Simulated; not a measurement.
Values are calculated unless marked as measured or tabulated.
Q: Ionisation of neutral lawrencium, [Rn] 5f14 7s2 7p1, to [Rn] 5f14 7s2 as the strength of local exchange is varied. Code: a radial shooting solver on a logarithmic mesh with Libxc functionals. Model: scalar-relativistic Kohn-Sham, Slater X-alpha exchange (alpha = 2/3 is LDA exchange), no correlation, spin-polarised, spherical densities, finite nucleus; open shells are filled with parallel spins first (spin-orbit coupling, left out, can overturn this in heavy ions); Fermi nuclear charge, rms radius 5.95 fm (estimated from 0.836 A^(1/3) + 0.57 fm).

| alpha | E(Lr) (hartree) | exchange (hartree) | IE (eV) | -e of the level emptied (eV) | <r> of it (bohr) |
|---|---|---|---|---|---|
| 0.667 | -37463.2627 | -553.3052 | 3.465 | 1.645 (7p) | 5.446 |
| 0.676 | -37470.8068 | -560.8911 | 3.502 | 1.678 (7p) | 5.419 |
| 0.713 | -37501.8383 | -592.1108 | 3.657 | 1.819 (7p) | 5.313 |
| 0.728 | -37514.4264 | -604.7827 | 3.721 | 1.878 (7p) | 5.272 |
| 0.729 | -37515.2658 | -605.6278 | 3.725 | 1.882 (7p) | 5.269 |
| 0.783 | -37560.6212 | -651.3218 | 3.959 | 2.099 (7p) | 5.128 |
| x | -37396.2754 | -486.0150 | 3.143 | 1.359 (7p) | 5.704 |

Which alpha was used in the last row?

A: alpha = 0.587. NIST Atomic Spectra Database: 4.96 +/- 0.05 eV (measured). The central value is not met in this range of alpha. Open shells are spherical and high-spin; term and fine-structure splittings are not resolved. Spin-orbit splitting is averaged out at the scalar-relativistic level.

Timing: 14 timed runs behind this needed 0.28 to 0.3 s of wall time each (median 0.29 s), on one thread (processor not recorded).
